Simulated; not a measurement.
Basis sets compared for BMe2(OEt) (C₄H₁₁BO). Total charge 0; singlet. Geometry r2SCAN-D4/def2-SVP. The program on 4 threads of Arm Neoverse V2 on a shared host; times are rough, and most runs start from earlier orbitals.

Cartesian coordinates in Å:
```
B 0.244 -0.092 0.931
C 0.843 -0.958 2.102
H 1.027 -0.332 2.993
H 1.777 -1.472 1.830
H 0.107 -1.716 2.427
C -1.056 0.795 1.124
H -1.799 0.649 0.321
H -0.793 1.869 1.103
H -1.553 0.605 2.087
O 0.920 -0.131 -0.254
C 0.514 0.562 -1.426
C -0.247 -0.360 -2.359
H -0.095 1.447 -1.168
H 1.433 0.926 -1.916
H -0.498 0.159 -3.298
H 0.360 -1.245 -2.603
H -1.184 -0.706 -1.895
```

Binding counts from free atoms (B doublet, C triplet, H doublet, O triplet) in the same basis, without a counterpoise term.

```
           level  functions  energy (Eh)  HOMO (eV)  LUMO (eV)  binding per atom (eV)  wall time
       HF/STO-3G         41    -254.3342      -9.48       8.66                   3.93     0.15 s
        HF/6-31G         76    -257.3803     -11.40       4.91                   3.02     0.35 s
 PBE-D4/def2-SVP        139    -258.6478      -6.41      -0.19                   4.26      1.3 s
PBE0-D4/def2-SVP        139    -258.6916      -7.93       0.83                   4.21      1.6 s
```

(1) Estimate the rows for PBE-D4/def2-TZVP, PBE0-D4/def2-TZVP.

Answers

(1) 
```
            level  functions  energy (Eh)  HOMO (eV)  LUMO (eV)  binding per atom (eV)  wall time
 PBE-D4/def2-TZVP        252    -258.9359      -6.56      -0.35                   4.22      2.2 s
PBE0-D4/def2-TZVP        252    -258.9735      -8.01       0.68                   4.17      3.3 s
```
